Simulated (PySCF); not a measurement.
# A computed series MBr2

Computed with PySCF 2.14.0, PBE0, def2-SVP on the ligands, density fitting, scalar-relativistic core potentials, no spin-orbit coupling, vacuum. Each member is relaxed from one template within its symmetry. Distances are means of the shortest metal–ligand contacts, charges and spins Mulliken's; removal energies are rigid, with the ligand's formal charge and no counterpoise, so too large; for an anion taken off a cation in vacuum most of it is the attraction of opposite charges, and multiply charged cations can part far more cheaply with an electron moved from ligand to metal. lcecp potentials hold a fixed number of 4f electrons in the core, out of states, spins and gaps.

```
metal      basis on the metal  point group  M–Br (Å)  charge on M (e)  dipole (D)  removal of one Br (eV)  strongest infrared band, degenerate modes summed (cm⁻¹)  unstable modes (below −25 cm⁻¹)
   Ce  lcecp-0-SVP with ECP48          C2v     2.857             0.91        5.90                    7.02                                                      215                                0
   Sm  lcecp-0-SVP with ECP52          C2v     2.800             0.87        4.98                    7.22                                                      215                                0
   Tm  lcecp-0-SVP with ECP59          D∞h     2.729             0.81        0.16                    7.54                                                      222                                0
   Hg     def2-SVP with ECP60          D∞h     2.412             0.53        0.00                    9.40                                                      283                                0
   Ra       CRENBL with ECP78          C2v     2.999             1.12        7.36                    6.70                                                      184                                0
```

Task: A further member has point group C2v, M–Br (Å) 2.778, charge on M (e) 0.86, dipole (D) 3.84, removal of one Br (eV) 7.32, strongest infrared band, degenerate modes summed (cm⁻¹) 219, unstable modes (below −25 cm⁻¹) 0. Which metal is it?

Result: Gd, lcecp-0-SVP with ECP54. Other answers can fit too; this one was computed.

From Ce to Tm the M–Br distance shrinks by 0.13 Å, the lanthanide contraction, and the energy to remove one Br rises by 0.52 eV.

One start shape was tried for each, so a minimum needn't be the lowest isomer. Oxidation states forced by the potential, rare, strongly oxidising or of another configuration in reality: CeBr2, GdBr2.

Timing: 24 timed runs behind this (inputs of 3 atoms) took 0.5 s to 2.8 min of wall time each (median 14 s), on 2 threads of Arm Neoverse V1 or Arm Neoverse V2. The hosts were shared with other jobs.
